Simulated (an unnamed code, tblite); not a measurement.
Removing an electron: Ti(C5H4vinyl)Cl3 (C7H7Cl3Ti). Total charge 0; singlet. Geometry: PBE-D4/def2-SVP. The unnamed code, gas phase; energy differences of separate SCF runs; the oxidised species was run as a doublet alone.

```
atom    x (Å)    y (Å)    z (Å)
 Ti1   0.3026   1.5642   0.1860
  C2   0.0930  -0.7812  -0.0747
  C3   0.2709  -1.3216  -1.4210
  C4  -0.7067  -1.4922  -2.3369
  C5   1.1561  -0.5396   0.8612
  C6   0.6144   0.0876   2.0130
  C7  -0.7930   0.2354   1.8113
  C8  -1.1150  -0.2960   0.5351
  H9   1.3078  -1.5944  -1.6809
 H10  -0.4821  -1.9059  -3.3311
 H11  -1.7537  -1.2119  -2.1383
 H12   2.2147  -0.7601   0.6821
 H13   1.1785   0.4450   2.8824
 H14  -1.4908   0.7277   2.4992
 H15  -2.1099  -0.2971   0.0775
Cl16   2.2186   1.7414  -0.9222
Cl17   0.3424   3.2345   1.6440
Cl18  -1.2479   2.1643  -1.2867
```

The xTB rows come from tblite.

```json
{"level": "GFN1-xTB", "−HOMO (eV)": "11.90", "vertical IE (eV)": "14.20", "−LUMO (eV)": "10.43", "HOMO–LUMO gap (eV)": "1.47"}
{"level": "GFN2-xTB", "−HOMO (eV)": "10.78", "vertical IE (eV)": "13.12", "−LUMO (eV)": "9.12", "HOMO–LUMO gap (eV)": "1.66"}
```

Task: Estimate the rows for PBE-D4/def2-TZVP, PBE0-D4/def2-TZVP.

Result: 
```json
{"level": "PBE-D4/def2-TZVP", "−HOMO (eV)": "6.19", "vertical IE (eV)": "8.49", "−LUMO (eV)": "3.76", "HOMO–LUMO gap (eV)": "2.43", "remarks": "restricted SCF unstable in HF (singlet)"}
{"level": "PBE0-D4/def2-TZVP", "−HOMO (eV)": "7.19", "vertical IE (eV)": "8.72", "−LUMO (eV)": "2.92", "HOMO–LUMO gap (eV)": "4.27", "remarks": "restricted SCF unstable in HF (singlet)"}
```

Run but left out: HF/def2-TZVP (singlet: restricted singlet, unstable in another Hartree–Fock run and untested here).  Raw xTB energy differences between charge states are shifted by several eV; the methods need an empirical correction for them.

Wall-clock times with 18 atoms in the input: PBE-D4/def2-TZVP single point in the unnamed code (2 runs), 13 to 29 s each on 4 threads; PBE0-D4/def2-TZVP single point in the unnamed code (2 runs), 32 to 69 s each on 4 threads. They ran on Arm Neoverse V1. Each time covers all that its run computed. The hosts were shared, and the unnamed code was a development build.
